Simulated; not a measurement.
## Worked example: CHF2I + C2H2I → CHFI + C2H2FI

Gas-phase species: CHF2I (difluoroiodomethane) `FC(F)I`, singlet; C2H2I `[H]/[C]=C\I`, doublet; CHFI `F[CH]I`, doublet; C2H2FI `F/C=C/I`, singlet. A radical takes F: the energy is the difference in strength between two C–F bonds in different surroundings.

Shapes, held fixed at every level: PBE0-D4/def2-TZVP. Programs: an electronic-structure code. The zero-point and thermal change to 298 K, harmonic and unscaled (PBE0-D4/def2-TZVP), is +2.1 kJ/mol.

At B2PLYP/def2-TZVPP; 1 Eh = 2625.50 kJ/mol:

```
species  energy (Eh)
  CHF2I  -535.889428
  C2H2I  -374.805192
   CHFI  -435.986369
 C2H2FI  -474.714054
```

Question: Work out ΔH(298 K) of the reaction at this level.

Answer: 
1. Products less reactants: (-435.986369) + (-474.714054) − [(-535.889428) + (-374.805192)] = -0.005803 Eh = -15.2 kJ/mol.
2. With the thermal change: -15.2 + (+2.1) = -13.1 kJ/mol.

Other levels give -18.8 (wB97X-V/def2-TZVPP) to +1.3 kJ/mol (HF/def2-SVP). No measured value is set beside it here. Spin contamination: C2H2I (⟨S²⟩ up to 0.98). Open shells run unrestricted. For atoms past krypton def2 sets carry core potentials with scalar relativity. Outer-core shells of I are correlated, in sets that cover them unevenly.

Run times: 32 timed runs behind this (inputs of 4 to 6 atoms) needed 0.7 to 87 s of wall time each (median 4 s), on 2 threads of AMD EPYC 7R13 (where recorded), plus one NVIDIA H100 GPU for one of the runs. Some hosts and some GPUs were shared with other jobs. The program was a development build.
